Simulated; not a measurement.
All-electron atom: Hf4+ in [Kr] 4d10 4f14 5p6 5d2 (not the ground configuration). Method: scalar-relativistic Kohn-Sham, PBEsol, spin-polarised, spherical densities, point nucleus; open shells are filled with parallel spins first (spin-orbit coupling, left out, can overturn this in heavy ions); computed with a radial shooting solver on a logarithmic mesh with Libxc functionals.

Normalised radial functions P(r) = r R(r), r in bohr:

```
   r/bohr * 5p up, o 4f up, + 4f down (the largest magnitude, 1.24, reaches the edge; | marks zero, & curves that meet)
 0.001227                             &
  0.00189                             &
 0.002911                             &
 0.004449                             &
 0.006853                             &*
  0.01047                             & *
  0.01613                             &  *
  0.02465                             &   *
  0.03796                             &    *
  0.05848                             |&  *
  0.08936                            *| &
   0.1376                     *       |      &
   0.2103                         *   |              &
    0.324                             |        *              &
    0.495                             |       *                  &
   0.7625                 *           |                    &
    1.175       *                     |          &
    1.795                *            |   &
    2.765                          *  |&
    4.224                             &
```

5p up: eigenvalue -82.153 eV, 3 radial nodes at r = 0.0818, 0.238, 0.596 bohr, <r> = 1.28 bohr, 90 % of the charge inside 1.85 bohr. 4f up: eigenvalue -66.617 eV, 0 radial nodes, <r> = 0.659 bohr, 90 % of the charge inside 1.11 bohr. 4f down: eigenvalue -66.324 eV, 0 radial nodes, <r> = 0.654 bohr, 90 % of the charge inside 1.09 bohr.

Run time: the run behind this took 0.32 s of wall time on one thread (processor not recorded).
